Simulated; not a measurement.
Harmonic frequencies (cm⁻¹) at PBE0-D4/def2-TZVP from the program: 105, 180, 180, 188, 205, 205, 352, 352, 423, 451, 451, 555, 556, 577, 677, 677, 678, 1037, 1544, 1544, 1550, 3574, 3574, 3577, 3671, 3671, 3671.

Each molecule was computed in one conformer, which needn't be the lowest.

Task: Which molecule is it?
A. `[CH3][Nb](=[NH])([OH])[Cl]`
B. `[CH3][Nb](=[NH])([NH2])[F]`
C. `[NH]=[Nb]([NH2])([NH2])[OH]`
D. `[NH2][Nb]([NH2])([NH2])=[O]`

Result: D.

Wall times of runs on species here: PBE0-D4/def2-TZVP vibrational analysis (4 runs), 97 s to 2.8 min each. They ran on 4 threads of Arm Neoverse V1 or Intel Xeon 6975P-C (where recorded). Some shared hosts; development build.
